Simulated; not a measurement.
**Nudged elastic band run: AlClH6OSi**

Input file:

```yaml
crystal:
  periodic: [false, false, false]
  atoms:
    - { symbol: Si, position_ang: [0.631536, 0.434932, -0.02549] }
    - { symbol: Cl, position_ang: [0.582213, -0.553782, 1.831732] }
    - { symbol: H, position_ang: [2.037867, 0.937445, -0.183737] }
    - { symbol: H, position_ang: [-0.319777, 1.588516, 0.004661] }
    - { symbol: H, position_ang: [0.317402, -0.542903, -1.11285] }
    - { symbol: O, position_ang: [-2.291622, -0.689178, 0.436313] }
    - { symbol: Al, position_ang: [-3.923771, -1.194631, 0.202275] }
    - { symbol: H, position_ang: [-4.651303, -2.11493, 1.291246] }
    - { symbol: H, position_ang: [-4.590238, -0.674737, -1.146904] }
    - { symbol: H, position_ang: [-1.754807, -0.92893, 1.215153] }
basis:
  gaussian: { orbitals: def2-SVP }
hamiltonian:
  xc: pbe
neb:
  order_check: false
  images: 7
  f_tol: 0.05
  max_iterations: 60
  final_atoms:
    - { symbol: Si, position_ang: [-0.24875341, 0.16985205, -0.56827491] }
    - { symbol: Cl, position_ang: [-0.69785916, -0.17157108, 3.26335833] }
    - { symbol: H, position_ang: [0.92868046, -0.71492805, -0.27760634] }
    - { symbol: H, position_ang: [0.04383507, 1.57632595, -0.13495336] }
    - { symbol: H, position_ang: [-0.54565117, 0.14501654, -2.04369668] }
    - { symbol: O, position_ang: [-1.59763901, -0.39300027, 0.28774564] }
    - { symbol: Al, position_ang: [-3.14140236, -1.16394974, 0.04972345] }
    - { symbol: H, position_ang: [-3.53646733, -1.55105469, -1.444667] }
    - { symbol: H, position_ang: [-4.00832337, -1.40566874, 1.35694318] }
    - { symbol: H, position_ang: [-1.15891971, -0.22921997, 2.02382668] }
  initial_path:
    images:
      - { positions_ang: [[0.631536, 0.434932, -0.02549], [0.582213, -0.553782, 1.831732], [2.037867, 0.937445, -0.183737], [-0.319777, 1.588516, 0.004661], [0.317402, -0.542903, -1.11285], [-2.291622, -0.689178, 0.436313], [-3.923771, -1.194631, 0.202275], [-4.651303, -2.11493, 1.291246], [-4.590238, -0.674737, -1.146904], [-1.754807, -0.92893, 1.215153]] }
      - { positions_ang: [[0.46812407, 0.34093565, -0.02560497], [0.46921369, -0.48917305, 1.97976933], [1.85893714, 0.7418309, -0.28476078], [-0.42757643, 1.51490756, -0.07005251], [0.05662616, -0.67313434, -0.99382846], [-2.1834945, -0.53351372, 0.50276363], [-3.74382872, -1.13193324, 0.13524271], [-4.22546388, -2.16747351, 0.78234374], [-4.60240223, -0.5889615, -0.87530171], [-1.63263529, -0.75168276, 1.36182802]] }
      - { positions_ang: [[0.30471215, 0.24693931, -0.02571994], [0.35621438, -0.4245641, 2.12780666], [1.68000728, 0.5462168, -0.38578456], [-0.53537586, 1.44129912, -0.14476602], [-0.20414968, -0.80336568, -0.87480691], [-2.07536701, -0.37784944, 0.56921427], [-3.56388644, -1.06923547, 0.06821041], [-3.79962477, -2.22001701, 0.27344148], [-4.61456647, -0.503186, -0.60369943], [-1.51046358, -0.57443552, 1.50850305]] }
      - { positions_ang: [[0.14130022, 0.15294296, -0.02583491], [0.24321507, -0.35995515, 2.27584399], [1.50107742, 0.35060269, -0.48680834], [-0.64317529, 1.36769068, -0.21947953], [-0.46492551, -0.93359701, -0.75578537], [-1.96723951, -0.22218515, 0.6356649], [-3.38394416, -1.00653771, 0.00117812], [-3.37378565, -2.27256052, -0.23546078], [-4.6267307, -0.4174105, -0.33209714], [-1.38829188, -0.39718829, 1.65517807]] }
      - { positions_ang: [[-0.02211171, 0.05894661, -0.02594988], [0.13021576, -0.2953462, 2.42388133], [1.32214756, 0.15498859, -0.58783212], [-0.75097471, 1.29408224, -0.29419304], [-0.72570135, -1.06382835, -0.63676383], [-1.85911202, -0.06652087, 0.70211553], [-3.20400188, -0.94383995, -0.06585418], [-2.94794654, -2.32510402, -0.74436305], [-4.63889494, -0.33163501, -0.06049486], [-1.26612017, -0.21994105, 1.80185309]] }
      - { positions_ang: [[-0.07877213, 0.08667297, -0.16153114], [-0.07680297, -0.26440242, 2.63375058], [1.22378078, -0.06249057, -0.51027567], [-0.55227227, 1.36464317, -0.25438312], [-0.68068881, -0.76161713, -0.98849704], [-1.79374377, -0.14814072, 0.59852306], [-3.188352, -0.9988674, -0.03695977], [-3.09507673, -2.13159169, -0.91943903], [-4.48125205, -0.60014344, 0.29386465], [-1.23932005, -0.22226078, 1.85734649]] }
      - { positions_ang: [[-0.13543256, 0.11439933, -0.29711239], [-0.2838217, -0.23345864, 2.84361983], [1.12541401, -0.27996973, -0.43271923], [-0.35356982, 1.4352041, -0.2145732], [-0.63567626, -0.45940591, -1.34023025], [-1.72837552, -0.22976057, 0.49493059], [-3.17270212, -1.05389484, -0.00806537], [-3.24220693, -1.93807936, -1.09451502], [-4.32360916, -0.86865187, 0.64822416], [-1.21251994, -0.22458051, 1.91283989]] }
      - { positions_ang: [[-0.19209298, 0.14212569, -0.43269365], [-0.49084043, -0.20251486, 3.05348908], [1.02704723, -0.49744889, -0.35516279], [-0.15486737, 1.50576502, -0.17476328], [-0.59066372, -0.15719469, -1.69196346], [-1.66300726, -0.31138042, 0.39133812], [-3.15705224, -1.10892229, 0.02082904], [-3.38933713, -1.74456702, -1.26959101], [-4.16596626, -1.13716031, 1.00258367], [-1.18571983, -0.22690024, 1.96833328]] }
      - { positions_ang: [[-0.24875341, 0.16985205, -0.56827491], [-0.69785916, -0.17157108, 3.26335833], [0.92868046, -0.71492805, -0.27760634], [0.04383507, 1.57632595, -0.13495336], [-0.54565117, 0.14501654, -2.04369668], [-1.59763901, -0.39300027, 0.28774564], [-3.14140236, -1.16394974, 0.04972345], [-3.53646733, -1.55105469, -1.444667], [-4.00832337, -1.40566874, 1.35694318], [-1.15891971, -0.22921997, 2.02382668]] }
```

Command:

```bash
$ dft run input.yaml --threads 2 --pin off --max-ram 3072MiB --backend cpu --events-out ev --progress --plain --runs-dir out
```

Output, in part (warnings, iteration lines):

```
NEB end point (image 0): max|allowed force component| = 1.902e-2 eV/Å (the criterion of neb.relax_end_points is 1.000e-2)
NEB end point (image 8): max|allowed force component| = 2.788e-2 eV/Å (the criterion of neb.relax_end_points is 1.000e-2)
NEB iter   1: max|band force component| = 1.211e1 eV/Å  barrier→ = 3.5019 eV  barrier← = 3.5770 eV  Δτ_max = 0.1984 Å  (235 SCF iters)
NEB iter   2: max|band force component| = 5.137e0 eV/Å  barrier→ = 1.5701 eV  barrier← = 1.6452 eV  Δτ_max = 0.2000 Å  (216 SCF iters)
NEB iter   3: max|band force component| = 1.985e0 eV/Å  barrier→ = 1.0282 eV  barrier← = 1.1033 eV  Δτ_max = 0.1985 Å  (204 SCF iters)
NEB iter   4: max|band force component| = 1.043e0 eV/Å  barrier→ = 0.8481 eV  barrier← = 0.9232 eV  Δτ_max = 0.2000 Å  (193 SCF iters)
NEB iter   5: max|band force component| = 5.316e-1 eV/Å  barrier→ = 0.7879 eV  barrier← = 0.8630 eV  Δτ_max = 0.1956 Å  (191 SCF iters)
NEB iter   6: max|band force component| = 5.283e-1 eV/Å  barrier→ = 0.7788 eV  barrier← = 0.8539 eV  Δτ_max = 0.1952 Å  (197 SCF iters)
NEB iter   7: max|band force component| = 5.918e-1 eV/Å  barrier→ = 0.7780 eV  barrier← = 0.8532 eV  CI = image 5  Δτ_max = 0.2000 Å  (191 SCF iters)
NEB iter   8: max|band force component| = 9.472e-1 eV/Å  barrier→ = 1.0356 eV  barrier← = 1.1107 eV  CI = image 5  Δτ_max = 0.0998 Å  (198 SCF iters)
NEB iter   9: max|band force component| = 2.872e-1 eV/Å  barrier→ = 1.0023 eV  barrier← = 1.0774 eV  CI = image 5  Δτ_max = 0.2000 Å  (190 SCF iters)
NEB iter  10: max|band force component| = 3.396e-1 eV/Å  barrier→ = 0.8957 eV  barrier← = 0.9708 eV  CI = image 5  Δτ_max = 0.1003 Å  (190 SCF iters)
NEB iter  11: max|band force component| = 3.962e-1 eV/Å  barrier→ = 0.8530 eV  barrier← = 0.9281 eV  CI = image 5  Δτ_max = 0.0504 Å  (190 SCF iters)
NEB iter  12: max|band force component| = 3.538e-1 eV/Å  barrier→ = 0.8316 eV  barrier← = 0.9067 eV  CI = image 5  Δτ_max = 0.0503 Å  (187 SCF iters)
NEB iter  13: max|band force component| = 3.280e-1 eV/Å  barrier→ = 0.8083 eV  barrier← = 0.8834 eV  CI = image 5  Δτ_max = 0.0501 Å  (190 SCF iters)
NEB iter  14: max|band force component| = 3.255e-1 eV/Å  barrier→ = 0.7839 eV  barrier← = 0.8590 eV  CI = image 5  Δτ_max = 0.1008 Å  (189 SCF iters)
NEB iter  15: max|band force component| = 3.325e-1 eV/Å  barrier→ = 0.7324 eV  barrier← = 0.8075 eV  CI = image 5  Δτ_max = 0.2000 Å  (189 SCF iters)
NEB iter  16: max|band force component| = 6.095e-1 eV/Å  barrier→ = 0.6349 eV  barrier← = 0.7100 eV  CI = image 5  Δτ_max = 0.2000 Å  (190 SCF iters)
NEB iter  17: max|band force component| = 1.396e0 eV/Å  barrier→ = 0.5019 eV  barrier← = 0.5770 eV  CI = image 4  Δτ_max = 0.1004 Å  (194 SCF iters)
NEB iter  18: max|band force component| = 1.210e0 eV/Å  barrier→ = 0.5378 eV  barrier← = 0.6130 eV  CI = image 4  Δτ_max = 0.2000 Å  (189 SCF iters)
NEB iter  19: max|band force component| = 1.167e0 eV/Å  barrier→ = 0.6211 eV  barrier← = 0.6962 eV  CI = image 5  Δτ_max = 0.1007 Å  (196 SCF iters)
NEB iter  20: max|band force component| = 1.232e0 eV/Å  barrier→ = 0.5515 eV  barrier← = 0.6266 eV  CI = image 5  Δτ_max = 0.2000 Å  (187 SCF iters)
NEB iter  21: max|band force component| = 1.744e0 eV/Å  barrier→ = 0.5130 eV  barrier← = 0.5881 eV  CI = image 5  Δτ_max = 0.1005 Å  (193 SCF iters)
NEB iter  22: max|band force component| = 1.227e0 eV/Å  barrier→ = 0.4494 eV  barrier← = 0.5245 eV  CI = image 5  Δτ_max = 0.1025 Å  (191 SCF iters)
NEB iter  23: max|band force component| = 1.583e0 eV/Å  barrier→ = 0.4092 eV  barrier← = 0.4843 eV  CI = image 5  Δτ_max = 0.0501 Å  (190 SCF iters)
NEB iter  24: max|band force component| = 9.199e-1 eV/Å  barrier→ = 0.3954 eV  barrier← = 0.4705 eV  CI = image 5  Δτ_max = 0.0501 Å  (186 SCF iters)
NEB iter  25: max|band force component| = 5.638e-1 eV/Å  barrier→ = 0.3855 eV  barrier← = 0.4606 eV  CI = image 5  Δτ_max = 0.0501 Å  (189 SCF iters)
NEB iter  26: max|band force component| = 3.440e-1 eV/Å  barrier→ = 0.3769 eV  barrier← = 0.4521 eV  CI = image 5  Δτ_max = 0.1011 Å  (189 SCF iters)
NEB iter  27: max|band force component| = 2.415e-1 eV/Å  barrier→ = 0.3646 eV  barrier← = 0.4398 eV  CI = image 5  Δτ_max = 0.1004 Å  (190 SCF iters)
NEB iter  28: max|band force component| = 3.027e-1 eV/Å  barrier→ = 0.3630 eV  barrier← = 0.4381 eV  CI = image 5  Δτ_max = 0.0501 Å  (189 SCF iters)
NEB iter  29: max|band force component| = 3.036e-1 eV/Å  barrier→ = 0.3621 eV  barrier← = 0.4372 eV  CI = image 5  Δτ_max = 0.0504 Å  (193 SCF iters)
NEB iter  30: max|band force component| = 4.249e-1 eV/Å  barrier→ = 0.3618 eV  barrier← = 0.4369 eV  CI = image 5  Δτ_max = 0.0254 Å  (192 SCF iters)
NEB iter  31: max|band force component| = 4.681e-1 eV/Å  barrier→ = 0.3616 eV  barrier← = 0.4367 eV  CI = image 5  Δτ_max = 0.0503 Å  (193 SCF iters)
NEB iter  32: max|band force component| = 6.516e-1 eV/Å  barrier→ = 0.3614 eV  barrier← = 0.4365 eV  CI = image 5  Δτ_max = 0.1004 Å  (193 SCF iters)
NEB iter  33: max|band force component| = 7.368e-1 eV/Å  barrier→ = 0.3613 eV  barrier← = 0.4364 eV  CI = image 5  Δτ_max = 0.1001 Å  (186 SCF iters)
NEB iter  34: max|band force component| = 9.535e-1 eV/Å  barrier→ = 0.3612 eV  barrier← = 0.4363 eV  CI = image 5  Δτ_max = 0.0500 Å  (182 SCF iters)
NEB iter  35: max|band force component| = 4.525e-1 eV/Å  barrier→ = 0.3611 eV  barrier← = 0.4362 eV  CI = image 5  Δτ_max = 0.0999 Å  (184 SCF iters)
NEB iter  36: max|band force component| = 3.663e-1 eV/Å  barrier→ = 0.3611 eV  barrier← = 0.4362 eV  CI = image 5  Δτ_max = 0.0998 Å  (176 SCF iters)
NEB iter  37: max|band force component| = 3.478e-1 eV/Å  barrier→ = 0.3610 eV  barrier← = 0.4361 eV  CI = image 5  Δτ_max = 0.0999 Å  (175 SCF iters)
NEB iter  38: max|band force component| = 3.118e-1 eV/Å  barrier→ = 0.3610 eV  barrier← = 0.4361 eV  CI = image 5  Δτ_max = 0.1009 Å  (181 SCF iters)
NEB iter  39: max|band force component| = 1.931e-1 eV/Å  barrier→ = 0.3610 eV  barrier← = 0.4361 eV  CI = image 5  Δτ_max = 0.1004 Å  (172 SCF iters)
NEB iter  40: max|band force component| = 1.654e-1 eV/Å  barrier→ = 0.3610 eV  barrier← = 0.4361 eV  CI = image 5  Δτ_max = 0.2000 Å  (182 SCF iters)
NEB iter  41: max|band force component| = 2.174e-1 eV/Å  barrier→ = 0.3610 eV  barrier← = 0.4361 eV  CI = image 5  Δτ_max = 0.1005 Å  (175 SCF iters)
NEB iter  42: max|band force component| = 5.133e-1 eV/Å  barrier→ = 0.3610 eV  barrier← = 0.4361 eV  CI = image 5  Δτ_max = 0.0503 Å  (180 SCF iters)
NEB iter  43: max|band force component| = 3.879e-1 eV/Å  barrier→ = 0.3610 eV  barrier← = 0.4361 eV  CI = image 5  Δτ_max = 0.0504 Å  (179 SCF iters)
NEB iter  44: max|band force component| = 4.367e-1 eV/Å  barrier→ = 0.3610 eV  barrier← = 0.4361 eV  CI = image 5  Δτ_max = 0.0522 Å  (179 SCF iters)
NEB iter  45: max|band force component| = 3.908e-1 eV/Å  barrier→ = 0.3610 eV  barrier← = 0.4361 eV  CI = image 5  Δτ_max = 0.0251 Å  (179 SCF iters)
NEB iter  46: max|band force component| = 3.224e-1 eV/Å  barrier→ = 0.3610 eV  barrier← = 0.4361 eV  CI = image 5  Δτ_max = 0.0514 Å  (181 SCF iters)
NEB iter  47: max|band force component| = 2.511e-1 eV/Å  barrier→ = 0.3610 eV  barrier← = 0.4361 eV  CI = image 5  Δτ_max = 0.0253 Å  (180 SCF iters)
NEB iter  48: max|band force component| = 1.532e-1 eV/Å  barrier→ = 0.3610 eV  barrier← = 0.4361 eV  CI = image 5  Δτ_max = 0.0500 Å  (180 SCF iters)
NEB iter  49: max|band force component| = 1.151e-1 eV/Å  barrier→ = 0.3610 eV  barrier← = 0.4361 eV  CI = image 5  Δτ_max = 0.0501 Å  (178 SCF iters)
NEB iter  50: max|band force component| = 7.071e-2 eV/Å  barrier→ = 0.3610 eV  barrier← = 0.4361 eV  CI = image 5  Δτ_max = 0.0509 Å  (181 SCF iters)
NEB iter  51: max|band force component| = 2.188e-1 eV/Å  barrier→ = 0.3610 eV  barrier← = 0.4361 eV  CI = image 5  Δτ_max = 0.0250 Å  (178 SCF iters)
NEB iter  52: max|band force component| = 1.165e-1 eV/Å  barrier→ = 0.3610 eV  barrier← = 0.4361 eV  CI = image 5  Δτ_max = 0.0502 Å  (176 SCF iters)
NEB iter  53: max|band force component| = 3.132e-1 eV/Å  barrier→ = 0.3610 eV  barrier← = 0.4361 eV  CI = image 5  Δτ_max = 0.0251 Å  (180 SCF iters)
NEB iter  54: max|band force component| = 8.692e-2 eV/Å  barrier→ = 0.3610 eV  barrier← = 0.4361 eV  CI = image 5  Δτ_max = 0.0505 Å  (180 SCF iters)
NEB iter  55: max|band force component| = 3.124e-1 eV/Å  barrier→ = 0.3610 eV  barrier← = 0.4361 eV  CI = image 5  Δτ_max = 0.0251 Å  (177 SCF iters)
NEB iter  56: max|band force component| = 1.119e-1 eV/Å  barrier→ = 0.3610 eV  barrier← = 0.4361 eV  CI = image 5  Δτ_max = 0.0503 Å  (177 SCF iters)
NEB iter  57: max|band force component| = 2.898e-1 eV/Å  barrier→ = 0.3610 eV  barrier← = 0.4361 eV  CI = image 5  Δτ_max = 0.0251 Å  (179 SCF iters)
NEB iter  58: max|band force component| = 1.342e-1 eV/Å  barrier→ = 0.3610 eV  barrier← = 0.4361 eV  CI = image 5  Δτ_max = 0.0500 Å  (178 SCF iters)
NEB iter  59: max|band force component| = 2.104e-1 eV/Å  barrier→ = 0.3610 eV  barrier← = 0.4361 eV  CI = image 5  Δτ_max = 0.0250 Å  (178 SCF iters)
NEB iter  60: max|band force component| = 1.506e-1 eV/Å  barrier→ = 0.3610 eV  barrier← = 0.4361 eV  CI = image 5  Δτ_max = 0.0251 Å  (175 SCF iters)
Error: NEB band did not converge after 60 iterations: max|band force component| = 1.51e-1 eV/Å (threshold 5.0e-2); raise `neb.max_iterations` in a new run, which can start from the last band evaluated (`neb.initial_path`, with `crystal.atoms` and `neb.final_atoms` set to its first and last images), …
```

The run ended unconverged. The band didn't meet its force threshold, so its energies are provisional: the largest band force was still 0.15 eV/Å, and over the last iterations the top stayed at 0.36 eV. Neighbouring images lie up to 3.0 Å apart, so the band is torn or far too coarse. Inner images lie below an end point, which means an intermediate or an end that isn't the lowest structure nearby. The orbitals stay closed-shell, which can raise the energy where a bond breaks towards radicals; this wasn't checked here.

Final band (atoms are numbered from 1 in the order of the input):

```
image  path coordinate (Å)  energy (kJ/mol)  Si1–Cl2 (Å)  O6–H10 (Å)  Si1–O6 (Å)
    0                 0.00              0.0         2.10        0.98        3.17
    1                 2.05              1.5         2.10        0.98        3.24
    2                 4.10              1.5         2.08        0.97        3.12
    3                 6.15             20.9         2.08        0.97        3.18
    4                 8.21              3.2         2.12        0.98        1.85
    5                10.27             34.8         2.65        1.27        1.72
    6                13.32             -9.8         3.95        1.13        1.69
    7                16.36            -41.7         3.32        0.99        1.78
    8                19.41             -7.2         3.87        1.80        1.69
```

The run took 14 min on 2 threads of Arm Neoverse V1, with other jobs on the host, peak memory 0.14 GiB.
